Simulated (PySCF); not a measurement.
Results of a calculation; reference values are marked as such.
**CH5Cl2Ge2O**

CH5Cl2Ge2O is a small molecule (built as: Ge site whose three back bonds go to OGeH3, Cl, Cl; end group CH2), neutral, doublet. The structure, one conformer, was relaxed in the gas phase by PBE0-D3(BJ)/def2-SVP. No frequency run checks that it is a minimum.

SMILES: [CH2][Ge]([Cl])([Cl])[O][GeH3]

Coordinates in Å:
```
Ge1     0.061   -0.947    0.248
O2     -0.387    0.734    0.144
Ge3     0.600    2.115   -0.445
Cl4     1.444   -1.210    1.877
Cl5     1.180   -1.452   -1.529
C6     -1.485   -2.024    0.451
H7     -0.018    3.347    0.230
H8      0.466    2.180   -1.974
H9      2.061    1.898   -0.015
H10    -1.415   -3.108    0.576
H11    -2.475   -1.561    0.448
```

EPR values by unrestricted B3LYP, IGLO-III on C Cl O, def2-TZVP-core on Ge, pcH-1 on H (-core: s and p functions uncontracted, three tight s functions added).

Problem. Predict g and the largest hyperfine couplings. Where does the spin sit?

Solution. g = 1.9975, 2.0031, 2.0037. The spin sits on C6 (107 %, bonded to 1 Ge + 2 H) by Mulliken populations.
```json
{"atom": "C6", "isotope": "13C", "isotropic (MHz)": "85.6", "dipolar, principal values (MHz)": "-77.8, -76.3, 154.1"}
{"atom": "H11", "isotope": "1H", "isotropic (MHz)": "-61.0", "dipolar, principal values (MHz)": "-37.2, -1.4, 38.7"}
{"atom": "H10", "isotope": "1H", "isotropic (MHz)": "-61.0", "dipolar, principal values (MHz)": "-37.2, -1.7, 38.8"}
{"atom": "Ge1", "isotope": "73Ge", "isotropic (MHz)": "29.2", "dipolar, principal values (MHz)": "-2.2, 0.2, 2.0"}
{"atom": "Cl5", "isotope": "35Cl", "isotropic (MHz)": "5.0", "dipolar, principal values (MHz)": "-4.8, -4.4, 9.2"}
{"atom": "Cl4", "isotope": "35Cl", "isotropic (MHz)": "4.3", "dipolar, principal values (MHz)": "-4.4, -4.0, 8.4"}
```

Problem. How do the isotropic couplings move with BHandHLYP?

Solution. C6 85.6 to 108.9 MHz, H11 -61.0 to -70.9 MHz, H10 -61.0 to -70.5 MHz, Ge1 29.2 to 34.1 MHz.

Hyperfine couplings lack scalar relativity, which matters from Cu on.

Of two timed runs behind this (inputs of 11 atoms), the shorter took 8.2 min of wall time and the longer 9.6 min, on one thread of Arm Neoverse V2. The hosts were shared with other jobs, which can slow a run.
